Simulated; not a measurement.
Molecule: LiOH, net charge 0, singlet state. SMILES: [Li][OH]
Geometry from a B3LYP-D3(BJ)/def2-TZVP optimisation:
```
O
H 1 0.9514
Li 1 1.5725 2 180.00
```
Charge 0, spin multiplicity 1.

Quantity: vertical triplet-singlet gap (E(triplet) - E(singlet); each state is the SCF solution reached for its spin), in kJ/mol. Correlated levels leave the core frozen; radicals and triplets are spin-unrestricted; no spin-orbit term is included. Non-relativistic. Basis-set limits of correlation are two-point, X^-3; Hartree-Fock from the larger set.

CCSD(T)/CBS(def2-TZVPPD,def2-QZVPPD) gives 468.5 kJ/mol.

### Question
Another calculation gave 457.8 kJ/mol. Which level was it?
A) CAM-B3LYP/def2-TZVPD
B) PBE0/def2-TZVPD
C) BHLYP/def2-TZVPD
D) SVWN5/def2-TZVPD

### Answer
A, CAM-B3LYP/def2-TZVPD. The others give 420.0 (BHLYP), 501.1 (SVWN5), 435.9 (PBE0) kJ/mol.
